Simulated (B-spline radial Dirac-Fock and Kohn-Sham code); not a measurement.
**Magnetic form factor of the 6d shell of Fm**

System: the Fm atom, configuration 1s2 2s2 2p6 3s2 3p6 3d10 4s2 4p6 4d10 4f14 5s2 5p6 5d10 5f10 6s2 6p6 6d2 7s2 (an excited configuration).

Model: relativistic Hartree-Fock (Dirac-Fock) wave functions, averaged over the configuration. Program: an atomic code on a B-spline grid. ⟨j_K⟩ is the integral of the 6d radial density with the spherical Bessel function j_K(4πsr), s = sin θ/λ.

```
s (Å⁻¹)     ⟨j0⟩     ⟨j2⟩     ⟨j4⟩
      0   1.0000   0.0000   0.0000
   0.07   0.7247   0.1013   0.0062
   0.08   0.6587   0.1225   0.0096
    0.1   0.5260   0.1606   0.0192
   0.13   0.3445   0.1994   0.0386
   0.16   0.2008   0.2134   0.0601
    0.2   0.0726   0.2011   0.0850
   0.24   0.0035   0.1683   0.1006
    0.3  -0.0312   0.1093   0.1054
   0.37  -0.0244   0.0522   0.0914
   0.46  -0.0015   0.0102   0.0617
   0.58   0.0143  -0.0055   0.0267
   0.71   0.0128  -0.0014   0.0057
   0.89   0.0032   0.0063  -0.0016
    1.1  -0.0017   0.0067   0.0015
   1.37   0.0000   0.0020   0.0045
```

Radial moments of the shell: ⟨r²⟩ = 9.185, ⟨r⁴⟩ = 169.4, ⟨r⁶⟩ = 5729 in powers of bohr.

Values without a named source are computed, but for edge energies of neutral atoms, which are taken from tables.
